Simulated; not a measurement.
Molecular dynamics of CH4F2GeO2

Input file:

```yaml
crystal:
  periodic: [false, false, false]
  atoms:
    - { symbol: O, position_ang: [-0.867876, 0.571783, 1.884332] }
    - { symbol: C, position_ang: [-0.575455, -0.092371, 0.724109] }
    - { symbol: F, position_ang: [-0.677664, -1.454582, 0.909375] }
    - { symbol: O, position_ang: [0.734622, 0.187475, 0.403111] }
    - { symbol: Ge, position_ang: [1.366913, 0.198048, -1.528444] }
    - { symbol: F, position_ang: [-0.130459, -0.262945, -2.330665] }
    - { symbol: H, position_ang: [-1.799008, 0.418438, 2.09798] }
    - { symbol: H, position_ang: [-1.274375, 0.148549, -0.102646] }
    - { symbol: H, position_ang: [2.245822, -1.080381, -1.68998] }
    - { symbol: H, position_ang: [1.060681, 1.314885, -0.364271] }
basis:
  gaussian: { orbitals: def2-SVP }
hamiltonian:
  xc: b3lyp
  dispersion: d4
md:
  timestep: 0.5
  n_steps: 200
  ensemble: nve
  temperature: 300.0
  initial_velocities: maxwell_boltzmann
  seed: 11547
```

Run as:

```bash
$ dft run input.yaml --threads 2 --pin off --max-ram 3072MiB --backend cpu --events-out ev --progress --plain --runs-dir out
```

It starts at the highest image of a converged band. Of that band: Neighbouring images differ by up to 2.5 eV, so the band resolves the path poorly. A vibrational analysis at the climbing image gives one clearly imaginary mode, 1404i cm⁻¹: a first-order saddle point.

Output, in part (step lines, the closing report, with atoms numbered from 0):

```
md step     0: t =     0.00 fs  T =   300.0 K  F+E_penalty+E_count = -67133.25657121 eV  E_kin = 0.310224 eV  conserved = -67132.94634721 eV  (28 SCF iters)
[... lines left out ...]
Total energy: -67133.50246522 eV, -2467.1107108746 hartree
Atom 0 at    -1.224418     0.271449     2.294625 Å, force     0.769658     0.298289     0.562990 eV/Å
Atom 1 at    -0.670527     0.035031     1.026562 Å, force    -3.283199     0.428912     0.458787 eV/Å
Atom 2 at    -0.966780    -1.263169     0.631773 Å, force     1.485119     0.209873     0.711230 eV/Å
Atom 3 at     0.631648     0.427780     1.172954 Å, force    -0.501991    -3.750198    -7.688712 eV/Å
Atom 4 at     1.547125     0.199928    -1.962402 Å, force    -0.489057     2.245439    -0.960002 eV/Å
Atom 5 at    -0.069008    -0.474900    -1.764896 Å, force     0.122583    -0.653756     0.241870 eV/Å
Atom 6 at    -2.034960    -0.167686     2.580147 Å, force    -0.014386    -0.310425    -0.818961 eV/Å
Atom 7 at    -1.283166     0.598971     0.281688 Å, force     0.953935     0.220088    -0.069888 eV/Å
Atom 8 at     2.617976    -0.724073    -1.384077 Å, force     0.392945    -1.505775     0.788063 eV/Å
Atom 9 at     0.665585     0.780667     1.965224 Å, force     0.564393     2.817553     6.774623 eV/Å
Dipole moment:    -0.012332     0.196275     0.315992 e Å
```

The steps, from the saved trajectory:

```json
{"time (fs)": "0.0", "T (K)": "300", "potential energy less start (eV)": "0.000", "conserved less start (meV/atom)": "0.00"}
{"time (fs)": "3.0", "T (K)": "180", "potential energy less start (eV)": "0.125", "conserved less start (meV/atom)": "0.15"}
{"time (fs)": "6.0", "T (K)": "220", "potential energy less start (eV)": "0.084", "conserved less start (meV/atom)": "0.11"}
{"time (fs)": "9.0", "T (K)": "380", "potential energy less start (eV)": "-0.081", "conserved less start (meV/atom)": "0.17"}
{"time (fs)": "12.0", "T (K)": "840", "potential energy less start (eV)": "-0.561", "conserved less start (meV/atom)": "-0.27"}
{"time (fs)": "15.0", "T (K)": "1083", "potential energy less start (eV)": "-0.813", "conserved less start (meV/atom)": "-0.27"}
{"time (fs)": "18.0", "T (K)": "962", "potential energy less start (eV)": "-0.683", "conserved less start (meV/atom)": "0.15"}
{"time (fs)": "21.0", "T (K)": "1323", "potential energy less start (eV)": "-1.060", "conserved less start (meV/atom)": "-0.22"}
{"time (fs)": "24.0", "T (K)": "1340", "potential energy less start (eV)": "-1.071", "conserved less start (meV/atom)": "0.42"}
{"time (fs)": "27.0", "T (K)": "1229", "potential energy less start (eV)": "-0.960", "conserved less start (meV/atom)": "0.03"}
{"time (fs)": "30.0", "T (K)": "1110", "potential energy less start (eV)": "-0.837", "conserved less start (meV/atom)": "0.03"}
{"time (fs)": "33.0", "T (K)": "1099", "potential energy less start (eV)": "-0.819", "conserved less start (meV/atom)": "0.64"}
{"time (fs)": "36.0", "T (K)": "1223", "potential energy less start (eV)": "-0.955", "conserved less start (meV/atom)": "-0.07"}
{"time (fs)": "39.0", "T (K)": "1130", "potential energy less start (eV)": "-0.857", "conserved less start (meV/atom)": "0.07"}
{"time (fs)": "42.0", "T (K)": "1250", "potential energy less start (eV)": "-0.981", "conserved less start (meV/atom)": "0.14"}
{"time (fs)": "45.0", "T (K)": "1423", "potential energy less start (eV)": "-1.165", "conserved less start (meV/atom)": "-0.32"}
{"time (fs)": "48.0", "T (K)": "1164", "potential energy less start (eV)": "-0.892", "conserved less start (meV/atom)": "0.18"}
{"time (fs)": "51.0", "T (K)": "1449", "potential energy less start (eV)": "-1.193", "conserved less start (meV/atom)": "-0.53"}
{"time (fs)": "54.0", "T (K)": "1137", "potential energy less start (eV)": "-0.869", "conserved less start (meV/atom)": "-0.34"}
{"time (fs)": "57.0", "T (K)": "690", "potential energy less start (eV)": "-0.401", "conserved less start (meV/atom)": "0.22"}
{"time (fs)": "60.0", "T (K)": "960", "potential energy less start (eV)": "-0.686", "conserved less start (meV/atom)": "-0.33"}
{"time (fs)": "63.0", "T (K)": "995", "potential energy less start (eV)": "-0.720", "conserved less start (meV/atom)": "-0.09"}
{"time (fs)": "66.0", "T (K)": "952", "potential energy less start (eV)": "-0.673", "conserved less start (meV/atom)": "0.14"}
{"time (fs)": "69.0", "T (K)": "1064", "potential energy less start (eV)": "-0.790", "conserved less start (meV/atom)": "-0.05"}
{"time (fs)": "72.0", "T (K)": "961", "potential energy less start (eV)": "-0.677", "conserved less start (meV/atom)": "0.68"}
{"time (fs)": "75.0", "T (K)": "1047", "potential energy less start (eV)": "-0.773", "conserved less start (meV/atom)": "-0.06"}
{"time (fs)": "78.0", "T (K)": "876", "potential energy less start (eV)": "-0.595", "conserved less start (meV/atom)": "0.14"}
{"time (fs)": "81.0", "T (K)": "1063", "potential energy less start (eV)": "-0.784", "conserved less start (meV/atom)": "0.43"}
{"time (fs)": "84.0", "T (K)": "1417", "potential energy less start (eV)": "-1.158", "conserved less start (meV/atom)": "-0.30"}
{"time (fs)": "87.0", "T (K)": "1088", "potential energy less start (eV)": "-0.814", "conserved less start (meV/atom)": "0.17"}
{"time (fs)": "90.0", "T (K)": "1110", "potential energy less start (eV)": "-0.839", "conserved less start (meV/atom)": "-0.07"}
{"time (fs)": "93.0", "T (K)": "1210", "potential energy less start (eV)": "-0.945", "conserved less start (meV/atom)": "-0.43"}
{"time (fs)": "96.0", "T (K)": "799", "potential energy less start (eV)": "-0.514", "conserved less start (meV/atom)": "0.17"}
{"time (fs)": "99.0", "T (K)": "756", "potential energy less start (eV)": "-0.476", "conserved less start (meV/atom)": "-0.37"}
```

All steps were run. The conserved energy stayed within 0.79 meV per atom of its start (net change 0.78 meV per atom), so the integration is sound. The system heated up, since it started high on the potential surface and ran downhill. A run of 0.1 ps of so small a system gives no equilibrium averages. The orbitals stay closed-shell, which can raise the energy where a bond breaks towards radicals; this wasn't checked here.

The step under study would form O4–H10 and break Ge5–H10. These pairs go: O4–H10 1.40 → 0.87 Å, Ge5–H10 1.64 → 4.07 Å. In the last frame they stand as after the step (other bonds may differ from the relaxed reactants and products). Also parted: O4–Ge5 2.03 → 3.27 Å. It ends as CH3FO2 + FGeH. Pairs count as bonded within 1.25 times the sum of covalent radii (0.12 Å more for H–H).

Last frame:

```xyz
10
Properties=species:S:1:pos:R:3
O -1.224 0.271 2.295
C -0.670 0.035 1.027
F -0.967 -1.263 0.632
O 0.632 0.428 1.173
Ge 1.547 0.200 -1.962
F -0.069 -0.475 -1.765
H -2.035 -0.168 2.580
H -1.283 0.599 0.282
H 2.618 -0.724 -1.384
H 0.666 0.781 1.965
```

The run took 4.6 min on 2 threads of AMD EPYC 9R45 96-Core Processor (Zen 5), with other jobs on the host, peak memory 0.34 GiB.
